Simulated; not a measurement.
Q: Coherent X-ray form factor from a spherical all-electron density. All-electron calculation, non-relativistic Kohn-Sham, TPSS, spin-polarised, spherical densities, point nucleus; meta-GGA in the generalised Kohn-Sham scheme. Program: a radial shooting solver on a logarithmic mesh with Libxc functionals.

sin(theta)/lambda (1/angstrom),f0 (electrons)
0.05,52.920
0.1,52.681
0.15,52.287
0.2,51.742
0.25,51.053
0.3,50.230
0.4,48.223
0.5,45.819
0.6,43.126
0.8,37.325
1,31.642
1.25,25.552
1.5,20.992
2,15.712

The species is in the configuration that NIST lists as its ground one. Which atom or ion scatters so?

A: The francium ion Fr34+, [Kr] 4d10 4f7. Extrapolating in s^2 from the first two rows gives f0(0) = 53.0, near the electron count 53; among species with that count, the fall with angle is slower the higher Z, and the table is that of Z = 87; from so few rows the species is fixed only to a neighbour or two.

Run time: the run behind this took 0.16 s of wall time on one thread (processor not recorded).
